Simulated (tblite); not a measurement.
Write Cartesian coordinates for InChI=1S/C5H9O2P/c1-4(2)8-5(6)7-3/h8H,1H2,2-3H3 as optimised with GFN2-xTB.

```
atom  x, y, z in Å
C1    -2.1161    1.1056    0.8770
C2    -1.6801    0.0495    0.2052
C3    -2.1517   -0.3458   -1.1559
P4    -0.4589   -1.1089    0.9342
C5     0.9812   -0.5830   -0.0924
O6     1.0241   -0.5778   -1.2932
O7     1.9958   -0.2875    0.7150
C8     3.2410    0.0248    0.0967
H9    -2.8593    1.7679    0.4621
H10   -1.7583    1.3482    1.8646
H11   -2.8493    0.3851   -1.5573
H12   -2.6396   -1.3194   -1.1112
H13   -1.2978   -0.4353   -1.8281
H14   -0.0900   -0.3190    2.0214
H15    3.1430    0.9262   -0.5109
H16    3.5588   -0.8012   -0.5419
H17    3.9502    0.1827    0.9048
```

Orientation and origin are arbitrary. Atoms count from 1 in this order. O7 (oxygen singly bound to a carbonyl carbon) is bent (angle 116.9°). The 2 C–C bonds span 1.325 Å (C1=C2, drawn double) to 1.494 Å (C2–C3, drawn single), a spread of 0.169 Å. The 3 C–O bonds span 1.202 Å (C5=O6, drawn double) to 1.425 Å (O7–C8, drawn single), a spread of 0.223 Å. Of the pairs four or more bonds apart, O6···H13 is among the closest relative to their van der Waals radii: 2.39 Å, 88 % of the sum of Bondi's values.

Bonds between heavy atoms (Å): C1=C2 1.325, C2–C3 1.494, C2–P4 1.834, P4–C5 1.845, C5=O6 1.202, C5–O7 1.330, O7–C8 1.425.

The geometry is computed with GFN2-xTB (gas phase).

Point group: C1 (no symmetry element, even within 0.4 Å). Its GFN2-xTB frequencies are all real (lowest 34 cm⁻¹). One conformer, not necessarily the lowest (C1–C2–P4–C5 -107°, C2–P4–C5–O6 -56°, P4–C5–O7–C8 174°).
